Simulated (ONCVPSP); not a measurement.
## Pseudopotential generation for hydrogen: ONCV, LDA (Perdew-Wang 92), scalar-relativistic.

ONCVPSP 4.0.1 was run on this input:

```
# ATOM AND REFERENCE CONFIGURATION
# atsym  z   nc   nv     iexc    psfile
  H 1.00    0    1  -001012      upf
#
#   n    l    f
    1    0    1.00
#
# PSEUDOPOTENTIAL AND OPTIMIZATION
# lmax
    1
#
#   l,   rc,      ep,       ncon, nbas, qcut
    0    0.95    0.00    3    6    6.90
    1    0.95    0.03    5    8    9.90
#
# LOCAL POTENTIAL
# lloc, lpopt,  rc(5),   dvloc0
    4    5    0.60    6.00
#
# VANDERBILT-KLEINMAN-BYLANDER PROJECTORs
# l, nproj, debl
    0    1    1.70
    1    3    2.20
#
# MODEL CORE CHARGE
# icmod, fcfact, rcfact
    0    0.00    0.00
#
# LOG DERIVATIVE ANALYSIS
# epsh1, epsh2, depsh
   -2.00    5.00    0.02
#
# OUTPUT GRID
# rlmax, drl
    6.00    0.01
#
# TEST CONFIGURATIONS
# ncnf
    1
# nvcnf
#   n    l    f
    1
    1    0    0.50
#
```

Command:

```bash
oncvpsp.x < H.dat > H.out
```

The program printed (shortened: citation, most of the input echo, consistency checks and plot data are left out):

```
ONCVPSP  (Optimized Norm-Conservinng Vanderbilt PSeudopotential)
scalar-relativistic version 4.0.1

#   n    l    f        energy (Ha)
    1    0    1.00    -2.3345876E-01

Reference configufation results
  iterations    20
  all-electron total energy (Ha)   -4.45672080D-01

Begin loop to  construct optimized pseudo wave functions
and semi-local pseudopoentials for all angular momenta

Calculating optimized projector #   1

 for l=   0

    Fraction of norm inside rc  0.257021
    Optimizing pswf for qcut=   6.92 a_B^-1,  ecut=  23.95 Ha
    Residual kinetic energy error=  1.36D-04 Ha

    Energy error per electron        Cutoff
         Ha          eV             Ha
         0.01000     0.27211        8.17
         0.00100     0.02721       16.61
         0.00010     0.00272       25.73
         0.00001     0.00027       95.76

   Wellstate for l =  1  n =  2
     eigenvalue =   0.0300
     asymptotic potential =   0.5300
     half-point radius = 27.6010

   Wellstate for l =  1  n =  3
     eigenvalue =   2.2300
     asymptotic potential =   2.7300
     half-point radius =  2.6734

   Wellstate for l =  1  n =  4
     eigenvalue =   4.4300
     asymptotic potential =   4.9300
     half-point radius =  2.6630

Calculating optimized projector #   1

 for l=   1

    Fraction of norm inside rc  0.000722
    Optimizing pswf for qcut=   9.92 a_B^-1,  ecut=  49.18 Ha
    Residual kinetic energy error=  5.32D-09 Ha

    Energy error per electron        Cutoff
         Ha          eV             Ha
         0.01000     0.27211        0.24
         0.00100     0.02721        0.85
         0.00010     0.00272        2.73
         0.00001     0.00027        7.52

Calculating optimized projector #   2

 for l=   1

    Fraction of norm inside rc  0.083551
    Optimizing pswf for qcut=   9.92 a_B^-1,  ecut=  49.18 Ha
    Residual kinetic energy error=  1.60D-06 Ha

    Energy error per electron        Cutoff
         Ha          eV             Ha
         0.01000     0.27211        5.78
         0.00100     0.02721       11.55
         0.00010     0.00272       23.83
         0.00001     0.00027       38.15

Calculating optimized projector #   3

 for l=   1

    Fraction of norm inside rc  0.088309
    Optimizing pswf for qcut=   9.92 a_B^-1,  ecut=  49.18 Ha
    Residual kinetic energy error=  5.26D-06 Ha

    Energy error per electron        Cutoff
         Ha          eV             Ha
         0.01000     0.27211        9.08
         0.00100     0.02721       16.30
         0.00010     0.00272       30.10
         0.00001     0.00027       45.16

Construct Vanderbilt / Kleinmman-Bylander projectors

B matrix Hermiticity error, ll=   1
   1   2    1.6996E-06
   1   3   -5.3515E-06
   2   3    4.0316E-05

  Orthonormal projector coefficients -4.1552E+01 -5.1773E+00 -9.6011E-01

Pseudoatom total energy   -0.445499

Diagnostic tests using Vanderbilt-Kleinman-Bylander pseudopotentials
  1 or more projectors used as specified by nproj input data

   l    rcore       rmatch      e in        delta e   norm test  slope test

   0   0.9502639   0.9791160  -0.2334588  -0.0000175   0.9999746   1.0006156

   1   0.9502639   0.9791160   0.0300000  -0.0009328   1.0000588   1.0000588
   1   0.9502639   0.9791160   2.2300000  -0.0010227   1.0000924   1.0000924
   1   0.9502639   0.9791160   4.4300000  -0.0010479   1.0001516   1.0001516

 Testing for bound ghosts
   n   l    E NL Schr. Eq   E Basis Diag.   E Cutoff

   1   0       -0.233476       -0.114561     83.55

 Testing for highly-localized positive-energy ghosts
       l    <radius>/rc     E Basis Diag.   E Cutoff

Test configuration 0

   n   l     f        eae           eps        diff
   1   0  1.0000   -0.23345876   -0.23347629   -1.75D-05

    Total energies and differences
      AE_ref= -4.45672080D-01  AE_tst= -4.45672080D-01  dif=  0.00D+00
      PS_ref= -4.45499000D-01  PS_tst= -4.45499000D-01  dif=  1.67D-16
      PSP excitation error= -1.67D-16

Test configuration 1

   n   l     f        eae           eps        diff
   1   0  0.5000   -0.45310618   -0.45296054    1.46D-04

    Total energies and differences
      AE_ref= -4.45672080D-01  AE_tst= -2.75090234D-01  dif=  1.71D-01
      PS_ref= -4.45499000D-01  PS_tst= -2.74937800D-01  dif=  1.71D-01
      PSP excitation error=  2.06D-05
```

The run took about 1.8 s on one core of a shared server CPU.
